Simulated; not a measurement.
Species: Md+. Configuration: [Rn] 5f14 (not the ground configuration).

Calculated with a radial shooting solver on a logarithmic mesh with Libxc functionals: scalar-relativistic Kohn-Sham, PBE, spin-polarised, spherical densities, point nucleus.

Energy parts (hartree):
total: -35653.7803
kinetic: 44093.2203
electron-nucleus: -92269.1566
Hartree: 13083.8765
exchange-correlation: -561.7204

Orbitals (lengths in bohr, moments of r in powers of bohr):
orbital,occ.,eigenvalue (hartree),<r^4>,<1/r>,<r^2>
1s,2,-5390.897,1.158e-07,148.2,0.0001975
2s,2,-1045.926,0.00001511,34.91,0.002916
2p,6,-834.0333,0.00001547,27.27,0.002774
3s,2,-271.5970,0.0005323,12.70,0.01875
3p,6,-214.0944,0.0006938,10.60,0.02106
3d,10,-171.8418,0.0005441,9.712,0.01770
4s,2,-72.74935,0.01028,5.563,0.08491
4p,6,-54.07657,0.01517,4.740,0.1023
4d,10,-37.97359,0.01860,4.272,0.1105
4f,14,-21.79234,0.01866,3.933,0.1041
5s,2,-16.75276,0.1656,2.578,0.3447
5p,6,-10.76044,0.2863,2.175,0.4488
5d,10,-5.22857,0.5537,1.826,0.6062
6s,2,-2.34900,4.292,1.075,1.714
6p,6,-1.03145,13.93,0.7975,2.976
5f,14,-0.25609,8.627,1.209,1.695

The highest occupied level is 5f at -6.969 eV. Summed over all electrons, <r^2> = 58.17 bohr^2, which gives a Langevin (diamagnetic) susceptibility term of -46.1 x 10^-6 cm^3/mol.

The calculation behind this needed 0.39 s on one thread (processor not recorded).
